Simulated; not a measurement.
Trial structure: C3H12Si2 (intended: SMILES CC[Si@H](C)[SiH3]), H13 moved onto Si5.

```xyz
17

C     -1.2024     1.7073    -0.4189
C     -1.2879     0.2367    -0.0315
Si     0.2607    -0.6903    -0.5385
C      0.0298    -2.5093    -0.1915
Si     2.0185     0.0539     0.6221
H     -0.3554     2.1984     0.1052
H     -2.1423     2.2214    -0.1275
H     -1.0676     1.8112    -1.5167
H     -1.4195     0.1458     1.0672
H     -2.1612    -0.2275    -0.5361
H      0.5017    -0.4980    -1.9760
H     -0.1527    -2.6582     0.8926
H      0.6133     0.4510     0.7905
H     -0.8387    -2.8878    -0.7685
H      2.2337     1.4780     0.3265
H      1.7572    -0.1178     2.0586
H      3.2129    -0.7148     0.2425
```
Charge 0, spin multiplicity 1.

### Question
Describe the outcome of relaxing it with PBE0/def2-TZVP, restricted.

### Answer
After 31 energy evaluations the energy has fallen by 4.38 eV and it ends as a complex of C3H8Si + H4Si (closest contact H6···H13 2.8 Å), SMILES C=[SiH]CC.[SiH4]. Against the start: No longer counted as bonds: Si3–Si5 (2.23 → 4.33 Å). The end point (C1): very flat minimum (lowest mode 13 cm⁻¹; its symmetry is not resolved).

Final geometry:
```xyz
17

C     -1.6877     1.7012    -0.5999
C     -2.0250     0.2478    -0.2655
Si    -0.7882    -0.9882    -0.9212
C      0.0125    -2.1694     0.0037
Si     2.8635     0.1706     1.0868
H     -0.7390     2.0048    -0.1516
H     -2.4614     2.3789    -0.2311
H     -1.6044     1.8557    -1.6787
H     -2.0932     0.1004     0.8166
H     -3.0095    -0.0099    -0.6723
H     -0.5114    -0.8573    -2.3730
H     -0.1557    -2.2976     1.0671
H      1.8864     1.1525     0.5501
H      0.7189    -2.8598    -0.4433
H      4.0329     0.9136     1.6295
H      2.2391    -0.6128     2.1807
H      3.3223    -0.7303     0.0021
```

Another start of this set ends 2.36 eV lower at this level (the intended structure, SMILES CC[Si@H](C)[SiH3]; C1). Distances between the pieces and their soft modes are only loosely converged. Bonds are judged by distance (1.2 times the sum of covalent radii, 1.32 for bridging hydrogen, 1.5 where pieces are held stiffly; atoms across a flat four-ring of two O, N, S or halogen bridges, and doubly bridged s-block atoms, are not joined).
